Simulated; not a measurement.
Coupled-cluster diagnostics for (H2Al-mu-Me)2 (C2H10Al2).

Geometry of the singlet (PBE-D4/def2-SVP):

Cartesian coordinates in Å:
```
Al 1.251 0.304 -0.179
H 1.880 0.091 -1.631
H 2.073 0.869 1.069
C -0.456 1.552 -0.560
Al -1.251 -0.302 0.182
H -2.080 -0.867 -1.061
H -1.873 -0.087 1.638
C 0.456 -1.553 0.556
H -1.371 1.953 -0.064
H 0.279 2.351 -0.307
H -0.626 1.590 -1.653
H 1.373 -1.952 0.061
H -0.278 -2.352 0.298
H 0.624 -1.597 1.650
```

Correlated methods freeze 12 core orbitals.

(1) Estimate the CCSD(T) correlation energy, the shares of MP2 and (T), T1 and the reference's ⟨S²⟩ for: charge 0, singlet, own geometry in def2-TZVP; and the rough time on 4 threads of Intel Xeon on a shared host.

Answers

(1) 
| state | basis | correlation (eV) | MP2 share (%) | (T) share (%) | T1 | ⟨S²⟩ (pure) | wall time |
| --- | --- | --- | --- | --- | --- | --- | --- |
| charge 0, singlet, own geometry | def2-TZVP | -16.929 | 86.1 | 3.3 | 0.010 | 0.00 (0.00) | 49 s |
Customary marks for T1 are 0.02 (closed shells), 0.045 (open shells) and about 0.05 (3d metals). T1 stays under 0.02 throughout.
